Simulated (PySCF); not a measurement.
Caution: the highest occupied level lies above zero, a sign of self-interaction error and of too few diffuse functions. This triplet lies within 0.05 eV of the relaxed singlet at the level composite: frozen-core CCSD(T) with HF/aug-cc-pVQZ and the correlation energy extrapolated as X^-3 from aug-cc-pVTZ and aug-cc-pVQZ, plus CCSDT(Q) minus CCSD(T) in aug-cc-pVDZ.

```xyz
3

B     -0.0012     0.3474     0.0000
H     -1.0905    -0.1775     0.0000
H      1.0917    -0.1700     0.0000
```

Charge -1, multiplicity 3.

Give the Mulliken and meta-Löwdin atomic charges from PySCF 2.14.0 with PBE-D3(BJ)/def2-TZVPD // PBE0-D3(BJ)/def2-TZVPD.


```
atom  Mulliken (e)  meta-Löwdin (e)
----  ------------  ---------------
B1           -1.04            -0.92
H2            0.02            -0.04
H3            0.02            -0.04
```
